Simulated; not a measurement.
Computed with an electronic-structure code on PBE0-D4/def2-TZVP structures; ΔE is electronic, products minus reactants. CCSD(T)/CBS is the MP2 limit (def2-TZVPP, def2-QZVPP) plus CCSD(T) − MP2 in def2-TZVPP, frozen cores. DFT in def2-TZVPP. B3LYP here is the variant with VWN-RPA as its local correlation; programs differ in this. Each species was taken in one conformer, which may not be the lowest.

Consider the formal exchange of groups at the Si–Cl bond: `[AlH2][NH][SiH2]Cl` + `NCC1CO1` → `NC[SiH2][NH][AlH2]` + `ClC1CO1`.

(1) Is it downhill or uphill in electronic energy at CCSD(T)/CBS, and by how much? (Best estimate.)

(2) What do these levels give: PBE-D4, ωB97X-V, ωB97M-V, B2PLYP, PBE, B3LYP, HF/def2-TZVPP, SCS-MP2/def2-TZVPP, CCSD/def2-TZVPP, CCSD(T)/def2-TZVPP, MP2/def2-QZVPP, CCSD/CBS(def2)? (An estimate is asked.)

Largest T1 diagnostic among the species: 0.011.

Answers

(1) Computed: Uphill: ΔE = +1.64 eV.

(2) Computed: PBE-D4 1.49, ωB97X-V 1.60, ωB97M-V 1.60, B2PLYP 1.62, PBE 1.49, B3LYP 1.58, HF/def2-TZVPP 1.78, SCS-MP2/def2-TZVPP 1.65, CCSD/def2-TZVPP 1.65, CCSD(T)/def2-TZVPP 1.62, MP2/def2-QZVPP 1.67, CCSD/CBS(def2) 1.67 eV.

From PBE to PBE0 (25 % exact exchange), in def2-TZVPP and without D4, ΔE moves by +0.09 eV. In def2-TZVPP, CCSD(T) changes the Hartree–Fock value by −0.15 eV (the triples alone add −0.03 eV) and MP2 changes it by −0.11 eV.

Wall-clock times of runs on species here (7 to 14 atoms): PBE-D4/def2-TZVPP single point (4 runs), 1 to 3.8 s each; B97M-V/def2-TZVPP single point (2 runs), 4.5 to 12 s each; MP2/def2-QZVPP single point (4 runs), 8 to 36 s each; PBE0-D4/def2-TZVP vibrational analysis (2 runs), 45 s to 2.3 min each. They ran on 2 to 4 threads of various AMD EPYC and Arm Neoverse processors (where recorded). Some hosts were shared, and the program was a development build.
